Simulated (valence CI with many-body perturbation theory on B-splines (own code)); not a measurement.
# Ds7+: electric-dipole lines

Method: configuration interaction combined with many-body perturbation theory (CI+MBPT): three valence electrons over a frozen Dirac-Fock core [Rn] 5f14, radial functions for each j: 7 s, 7 p, 8 d, 6 f, 4 g, 1 h, with the one-electron correlation potential Σ1, the two-electron term Σ2, the three-electron term Σ3, Breit, model QED; selected CI, second order for the rest, scaled by the run's own slope (own B-spline code, finite nucleus).

No measured levels were compared; by estimate terms of the open shell hold to 2 to 4 % of their energy, and close levels can change places; different configurations can be misplaced against each other by 1,000 to 8,000 cm⁻¹. The list stops below the first excitations out of the core. The start configuration was taken from a lighter ion of the sequence.

Lines 301 to 350 of 445 in falling wavelength, among levels below 278080 cm⁻¹, chosen from the strongest by gf and those to the six lowest levels. Wavelengths and rates use the calculated energies, so an error of 2000 cm⁻¹ moves a line at 60.11 nm by 1.2 % and its rate by three times that or more. Electric multipoles are in the length gauge, E1 and E2 with the static RPA response of the core. Weak lines are less certain than strong ones. Lines between different terms over intervals too small for the method are left out, as are lines whose strength nearly cancels. The highest levels of a list are the least certain.

Levels are named by their leading jj configuration (3d3/2^4 stands for four electrons in 3d with j = 3/2), which in mixed levels can hold well under half, so a name can repeat and another be missing. Letters in brackets count levels of one name in rising energy.

```csv
λ vac (nm),Upper,Lower,A (s⁻¹),S (a.u.)
60.11,(6d3/2 6d5/2 7p1/2) J=3/2 [b],(6d3/2 6d5/2^2) J=1/2,5.18e+07,2.22e-02
60.08,(6d5/2^2 7p1/2) J=1/2,(6d3/2^2 7s) J=1/2,1.97e+08,4.23e-02
59.98,(6d3/2^2 7p3/2) J=3/2,(6d3/2^2 7s) J=5/2,9.27e+08,3.95e-01
59.96,(6d3/2 6d5/2 7p1/2) J=3/2 [b],(6d3/2 6d5/2^2) J=3/2 [a],1.06e+07,4.51e-03
59.92,(6d3/2 7s 7p1/2) J=3/2,(6d3/2^2 7s) J=1/2,5.03e+07,2.14e-02
59.86,(6d5/2^2 7p1/2) J=5/2,(6d3/2^2 7s) J=3/2,1.80e+08,1.14e-01
59.54,(6d3/2 7s 7p1/2) J=3/2,(6d5/2^3) J=5/2,1.57e+07,6.54e-03
59.52,(6d3/2^2 7p3/2) J=5/2,(6d3/2^2 7s) J=5/2,2.60e+09,1.62e+00
59.31,(6d3/2 6d5/2 7p1/2) J=9/2,(6d3/2 6d5/2^2) J=7/2 [a],9.40e+06,9.68e-03
59.12,(6d3/2^2 7p1/2) J=1/2,(6d3/2^2 6d5/2) J=1/2,9.78e+07,1.99e-02
59.11,(6d3/2 6d5/2 7p1/2) J=7/2 [b],(6d3/2 6d5/2^2) J=9/2,3.71e+04,3.02e-05
59.10,(6d3/2^2 7p3/2) J=7/2,(6d3/2^2 7s) J=5/2,6.51e+09,5.30e+00
59.03,(6d3/2 6d5/2 7p1/2) J=5/2 [b],(6d3/2 6d5/2^2) J=7/2 [a],1.53e+08,9.34e-02
58.94,(6d3/2 6d5/2 7p1/2) J=3/2 [a],(6d3/2^2 6d5/2) J=5/2 [b],1.85e+07,7.48e-03
58.84,(6d5/2^2 7p1/2) J=3/2,(6d3/2 6d5/2^2) J=3/2 [b],2.62e+08,1.05e-01
58.51,(6d5/2^2 7p1/2) J=5/2,(6d3/2 6d5/2^2) J=3/2 [b],8.03e+07,4.76e-02
57.93,(6d3/2 6d5/2 7p1/2) J=7/2 [b],(6d3/2 6d5/2^2) J=7/2 [a],1.20e+07,9.21e-03
57.82,(6d3/2^2 7p1/2) J=1/2,(6d3/2^2 6d5/2) J=3/2,1.07e+08,2.04e-02
57.81,(6d3/2^2 7p3/2) J=3/2,(6d3/2^2 7s) J=3/2,5.10e+09,1.95e+00
57.39,(6d3/2^2 7p3/2) J=5/2,(6d3/2^2 7s) J=3/2,3.48e+09,1.95e+00
57.38,(6d3/2 6d5/2 7p1/2) J=5/2 [b],(6d3/2^2 6d5/2) J=5/2 [b],5.93e+08,3.32e-01
57.27,(6d5/2^2 7p1/2) J=1/2,(6d5/2^3) J=3/2,9.88e+08,1.83e-01
57.26,(6d3/2^2 7p3/2) J=1/2,(6d3/2^2 7s) J=3/2,6.12e+09,1.13e+00
57.13,(6d3/2 7s 7p1/2) J=3/2,(6d5/2^3) J=3/2,6.95e+07,2.56e-02
56.85,(6d3/2^2 7p3/2) J=7/2,(6d5/2^3) J=9/2,2.34e+06,1.70e-03
56.68,(6d5/2^2 7p1/2) J=7/2,(6d3/2 6d5/2^2) J=7/2 [b],6.04e+08,4.34e-01
56.55,(6d3/2^2 7p3/2) J=3/2,(6d3/2 6d5/2^2) J=3/2 [b],8.47e+07,3.02e-02
56.34,(6d3/2 6d5/2 7p1/2) J=7/2 [b],(6d3/2^2 6d5/2) J=5/2 [b],1.79e+09,1.26e+00
56.14,(6d3/2^2 7p3/2) J=5/2,(6d3/2 6d5/2^2) J=3/2 [b],6.60e+07,3.46e-02
56.06,(6d3/2 6d5/2 7p1/2) J=3/2 [b],(6d3/2^2 6d5/2) J=5/2 [b],2.12e+09,7.36e-01
56.02,(6d3/2^2 7p3/2) J=1/2,(6d3/2 6d5/2^2) J=3/2 [b],2.57e+08,4.46e-02
55.91,(6d5/2^2 7p1/2) J=9/2,(6d3/2 6d5/2^2) J=7/2 [b],6.79e+07,5.86e-02
55.88,(6d3/2^2 7p1/2) J=5/2,(6d3/2^3) J=3/2,1.27e+09,6.56e-01
55.88,(6d3/2 6d5/2 7p1/2) J=7/2 [a],(6d3/2^2 6d5/2) J=9/2,1.34e+09,9.23e-01
55.67,(6d5/2^2 7p1/2) J=7/2,(6d3/2 6d5/2^2) J=5/2 [b],4.76e+07,3.24e-02
55.38,(6d3/2 6d5/2 7p1/2) J=7/2 [a],(6d3/2^2 6d5/2) J=7/2,8.41e+08,5.64e-01
55.10,(6d3/2 6d5/2 7p1/2) J=5/2 [a],(6d3/2^2 6d5/2) J=7/2,3.78e+07,1.87e-02
55.07,(6d3/2 7s 7p1/2) J=3/2,(6d3/2^2 7s) J=5/2,4.47e+07,1.47e-02
54.91,(6d5/2^2 7p1/2) J=5/2,(6d3/2 6d5/2^2) J=7/2 [b],2.61e+09,1.28e+00
54.88,(6d5/2^2 7p1/2) J=7/2,(6d3/2 6d5/2^2) J=5/2 [a],2.00e+09,1.31e+00
54.27,(6d3/2 6d5/2 7p1/2) J=5/2 [a],(6d3/2^2 6d5/2) J=3/2,2.29e+09,1.08e+00
54.25,(6d5/2^2 7p1/2) J=3/2,(6d3/2 6d5/2^2) J=5/2 [b],2.41e+09,7.60e-01
53.97,(6d5/2^2 7p1/2) J=5/2,(6d3/2 6d5/2^2) J=5/2 [b],9.70e+08,4.51e-01
53.91,(6d5/2^2 7p1/2) J=9/2,(6d3/2 6d5/2^2) J=11/2,3.59e+09,2.78e+00
53.52,(6d3/2 6d5/2 7p1/2) J=3/2 [a],(6d3/2^2 6d5/2) J=1/2,2.74e+09,8.31e-01
53.50,(6d5/2^2 7p1/2) J=3/2,(6d3/2 6d5/2^2) J=5/2 [a],1.24e+08,3.76e-02
53.36,(6d5/2^2 7p1/2) J=1/2,(6d3/2^2 7s) J=3/2,1.25e+07,1.88e-03
53.24,(6d3/2 7s 7p1/2) J=3/2,(6d3/2^2 7s) J=3/2,5.63e+09,1.68e+00
53.22,(6d5/2^2 7p1/2) J=5/2,(6d3/2 6d5/2^2) J=5/2 [a],1.85e+06,8.25e-04
53.13,(6d3/2^2 7p1/2) J=3/2,(6d3/2^3) J=3/2,7.27e+09,2.15e+00
```

Run time: the run behind this took 99 s of wall time on one thread of Intel Xeon at 2.3 GHz. The host was shared with other jobs.
